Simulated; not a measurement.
Reactions of CH₆OSSi (`OC([SiH3])S`).

Computed with an electronic-structure code on PBE0-D4/def2-TZVP structures; ΔE is electronic, products minus reactants. CCSD(T)/CBS is the MP2 limit (def2-TZVPP, def2-QZVPP) plus CCSD(T) − MP2 in def2-TZVPP, frozen cores. This one scheme is used for every species. Functionals use def2-TZVPP. Elements past krypton have def2 core potentials. For Br, Hf outer-core shells are correlated without core-valence functions, which leaves a few kJ/mol of doubt a bond. Scalar relativity is left out up to krypton. One conformer a species, not always the lowest.

```json
{"reaction": "`OC([SiH3])S` + `C=CC(F)Cl` → `OC(S)[SiH2]F` + `C=CCCl`", "r2SCAN-D4 (eV)": "-2.25", "MP2/CBS(def2) (eV)": "-2.47", "PBE-D4 (eV)": "-2.14", "ωB97X-V (eV)": "-2.24", "CCSD(T)/CBS(def2) (eV)": "-2.36"}
{"reaction": "`OC([SiH3])S` + `O[SiH2][AlH2]` → `[AlH2][SiH2]O[SiH3]` + `OCS`", "r2SCAN-D4 (eV)": "-1.22", "MP2/CBS(def2) (eV)": "-1.26", "PBE-D4 (eV)": "-1.07", "ωB97X-V (eV)": "-1.25", "CCSD(T)/CBS(def2) (eV)": "-1.25"}
{"reaction": "`OC([SiH3])S` + `[SiH3]O[SiH2]BS` → `[SiH3][SiH2]BS` + `OC(S)O[SiH3]`", "r2SCAN-D4 (eV)": "1.16", "MP2/CBS(def2) (eV)": "1.43", "PBE-D4 (eV)": "1.01", "ωB97X-V (eV)": "1.21", "CCSD(T)/CBS(def2) (eV)": "1.32"}
{"reaction": "`OC([SiH3])S` + `BOB` → `BOB[SiH3]` + `OCS`", "r2SCAN-D4 (eV)": "0.04", "MP2/CBS(def2) (eV)": "0.15", "PBE-D4 (eV)": "-0.01", "ωB97X-V (eV)": "0.04", "CCSD(T)/CBS(def2) (eV)": "0.07"}
{"reaction": "`OC([SiH3])S` + `O[SiH3]` → `[SiH3]OC([SiH3])S` + H₂O", "r2SCAN-D4 (eV)": "-0.16", "MP2/CBS(def2) (eV)": "-0.22", "PBE-D4 (eV)": "-0.18", "ωB97X-V (eV)": "-0.15", "CCSD(T)/CBS(def2) (eV)": "-0.20"}
{"reaction": "`OC([SiH3])S` + `CC[C@@]12[C@H]3[C@H]4[C@H]5[C@@H]1[Hf]4532([NH2])([NH2])[F]` → `[NH2][Hf]1234([NH2])([F])[C@@H]5[C@H]1[C@H]2[C@@]3([SiH3])[C@@H]54` + `CCC(O)S`", "r2SCAN-D4 (eV)": "-0.41", "MP2/CBS(def2) (eV)": "-0.42", "PBE-D4 (eV)": "-0.35", "ωB97X-V (eV)": "-0.38", "CCSD(T)/CBS(def2) (eV)": "-0.41"}
{"reaction": "`OC([SiH3])S` + `CC(C)=CN` → `C/C([SiH3])=C\\N` + `CC(O)S`", "r2SCAN-D4 (eV)": "-0.39", "MP2/CBS(def2) (eV)": "-0.39", "PBE-D4 (eV)": "-0.33", "ωB97X-V (eV)": "-0.38", "CCSD(T)/CBS(def2) (eV)": "-0.37"}
{"reaction": "`OC([SiH3])S` + `C=C=C(O)Cl` → `C=C=C(Cl)O[SiH3]` + `OCS`", "r2SCAN-D4 (eV)": "-1.02", "MP2/CBS(def2) (eV)": "-1.09", "PBE-D4 (eV)": "-0.90", "ωB97X-V (eV)": "-1.05", "CCSD(T)/CBS(def2) (eV)": "-1.06"}
{"reaction": "`OC([SiH3])S` + `F[SiH]1BC1` → `F[SiH]1CB1[SiH3]` + `OCS`", "r2SCAN-D4 (eV)": "-0.40", "MP2/CBS(def2) (eV)": "-0.36", "PBE-D4 (eV)": "-0.45", "ωB97X-V (eV)": "-0.37", "CCSD(T)/CBS(def2) (eV)": "-0.38"}
{"reaction": "`OC([SiH3])S` + HBr → `OC([SiH3])Br` + H₂S", "r2SCAN-D4 (eV)": "-0.18", "MP2/CBS(def2) (eV)": "-0.14", "PBE-D4 (eV)": "-0.16", "ωB97X-V (eV)": "-0.13", "CCSD(T)/CBS(def2) (eV)": "-0.15"}
```

Largest T1 diagnostic: 0.016, for `[SiH3][SiH2]BS`.

Wall-clock times of runs on species here (2 to 24 atoms): PBE-D4/def2-TZVPP single point (28 runs), 0.2 to 11 s each on 2 to 4 threads, plus one NVIDIA H100 GPU for 2 of the runs; r2SCAN-D4/def2-TZVPP single point (28 runs), 0.45 to 15 s each on 2 to 4 threads, plus one NVIDIA H100 GPU for 2 of the runs; CCSD(T)/def2-QZVPP single point (4 runs), 1.4 to 71 s each on 2 to 4 threads; MP2/def2-QZVPP single point (24 runs), 4.3 to 29 s each on 2 to 4 threads, plus one NVIDIA H100 GPU for 2 of the runs; PBE0-D4/def2-TZVP relaxation (28 runs), 0.6 s to 3.1 min each on 2 to 4 threads, plus one NVIDIA H100 GPU for 2 of the runs; CCSD(T)/def2-TZVPP single point (28 runs), 0.3 s to 3.7 min each on 2 to 4 threads, plus one NVIDIA H100 GPU for 2 of the runs. They ran on various AMD EPYC, Arm Neoverse and Intel Xeon processors (where recorded). Some hosts and some GPUs were shared with other jobs. The program was a development build.
